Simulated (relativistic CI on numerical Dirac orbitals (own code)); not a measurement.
# Level scheme of Fr⁸⁵⁺

Calculated at this level of theory: Dirac-Coulomb-Breit CI, separate exchange-only KLI orbitals for each configuration, model QED, unscaled Slater integrals (own radial code, finite nucleus).

CI space: 1s2, 1s 2s, 1s 2p, 1s 3s, 1s 3p, 1s 3d, 1s 4s, 1s 4p, 1s 4d, 1s 4f, 1s 5s, 1s 5p, 1s 5d, 1s 5f, 1s 5g, 1s 6s, 1s 6p, 1s 6d, 2s2. Levels of other configurations are missing.

| No. | Configuration | Term | J | E (eV) | % | Landé g | Lifetime (s) |
| --- | --- | --- | --- | --- | --- | --- | --- |
| 1 | 1s2 | 1S | 0 | 0 | 100 |  |  |
| 2 | 1s 2s | 3S | 1 | 84493 | 100 | 1.813 | 1.58e-14 |
| 3 | 1s 2p | 3P° | 1 | 84633 | 67 | 1.146 | 4.17e-17 |
| 4 | 1s 2s | 1S | 0 | 84714 | 100 |  |  |
| 5 | 1s 2p | 3P° | 0 | 84718 | 100 |  |  |
| 6 | 1s 2p | 3P° | 2 | 87972 | 100 | 1.385 | 5.69e-15 |
| 7 | 1s 2p | 1P° | 1 | 88032 | 67 | 1.174 | 2.42e-17 |
| 8 | 1s 3s | 3S | 1 | 101204 | 100 | 1.835 | 1.29e-15 |
| 9 | 1s 3p | 3P° | 1 | 101241 | 67 | 1.168 | 1.39e-16 |
| 10 | 1s 3p | 3P° | 0 | 101262 | 100 |  | 5.94e-16 |
| 11 | 1s 3s | 1S | 0 | 101263 | 100 |  | 1.37e-15 |
| 12 | 1s 3p | 3P° | 2 | 102236 | 100 | 1.407 | 9.74e-16 |
| 13 | 1s 3d | 3D | 2 | 102245 | 60 | 1.006 | 2.35e-16 |
| 14 | 1s 3d | 3D | 1 | 102252 | 100 | 0.544 | 2.45e-16 |
| 15 | 1s 3p | 1P° | 1 | 102255 | 67 | 1.210 | 7.78e-17 |
| 16 | 1s 3d | 3D | 3 | 102509 | 100 | 1.265 | 2.84e-16 |
| 17 | 1s 3d | 1D | 2 | 102514 | 60 | 1.091 | 2.70e-16 |
| 18 | 1s 4s | 3S | 1 | 106888 | 100 | 1.842 | 2.00e-15 |
| 19 | 1s 4p | 3P° | 1 | 106903 | 67 | 1.176 | 3.26e-16 |
| 20 | 1s 4p | 3P° | 0 | 106911 | 100 |  | 1.04e-15 |
| 21 | 1s 4s | 1S | 0 | 106912 | 100 |  | 2.07e-15 |
| 22 | 1s 4p | 3P° | 2 | 107318 | 100 | 1.415 | 1.58e-15 |
| 23 | 1s 4d | 3D | 2 | 107322 | 60 | 1.014 | 5.30e-16 |
| 24 | 1s 4d | 3D | 1 | 107325 | 100 | 0.557 | 5.58e-16 |
| 25 | 1s 4p | 1P° | 1 | 107326 | 67 | 1.224 | 1.81e-16 |
| 26 | 1s 4d | 3D | 3 | 107434 | 100 | 1.273 | 6.56e-16 |
| 27 | 1s 4f | 3F° | 3 | 107434 | 57 | 0.987 | 1.23e-15 |
| 28 | 1s 4f | 3F° | 2 | 107436 | 100 | 0.701 | 1.23e-15 |
| 29 | 1s 4d | 1D | 2 | 107436 | 60 | 1.102 | 6.12e-16 |
| 30 | 1s 4f | 3F° | 4 | 107488 | 100 | 1.202 | 1.29e-15 |
| 31 | 1s 4f | 1F° | 3 | 107489 | 57 | 1.060 | 1.29e-15 |
| 32 | 1s 5s | 3S | 1 | 109455 | 100 | 1.845 | 3.26e-15 |
| 33 | 1s 5p | 3P° | 1 | 109462 | 67 | 1.179 | 6.34e-16 |
| 34 | 1s 5p | 3P° | 0 | 109466 | 100 |  | 1.79e-15 |
| 35 | 1s 5s | 1S | 0 | 109466 | 100 |  | 3.33e-15 |
| 36 | 1s 5p | 3P° | 2 | 109672 | 100 | 1.419 | 2.63e-15 |
| 37 | 1s 5d | 3D | 2 | 109674 | 60 | 1.018 | 1.01e-15 |
| 38 | 1s 5d | 3D | 1 | 109676 | 100 | 0.564 | 1.06e-15 |
| 39 | 1s 5p | 1P° | 1 | 109676 | 67 | 1.230 | 3.49e-16 |
| 40 | 1s 5d | 3D | 3 | 109732 | 100 | 1.277 | 1.26e-15 |
| 41 | 1s 5f | 3F° | 3 | 109732 | 57 | 0.990 | 2.34e-15 |
| 42 | 1s 5f | 3F° | 2 | 109732 | 100 | 0.707 | 2.34e-15 |
| 43 | 1s 5d | 1D | 2 | 109733 | 60 | 1.108 | 1.16e-15 |
| 44 | 1s 5g | 3G | 4 | 109759 | 55 | 0.983 | 4.12e-15 |
| 45 | 1s 5f | 3F° | 4 | 109759 | 100 | 1.206 | 2.46e-15 |

Energies count from the lowest computed level; ° marks odd parity; lifetimes are radiative, by E1, M1, E2, M2 decay to levels of this space only; some are left blank where a channel outside the calculation adds to the decay or the decay crosses a small, uncertain gap.

The mean weight of the leading LS term, summed over parents, in these 45 levels is 85 %, and that of the leading jj configuration (from the same eigenvectors) 100 %, so jj coupling describes them better and the LS labels are nominal.

At this charge energies of transitions that change n are usually good to better than 1 %, and those within a shell (Δn = 0) to a few per cent.

LS names give the leading component of a level, which can be under half, so a name can repeat, a term be missing and a line seem to break the LS rules.

Timing: a run of the calculation behind this took 1.5 s of wall time on one thread (processor not recorded).
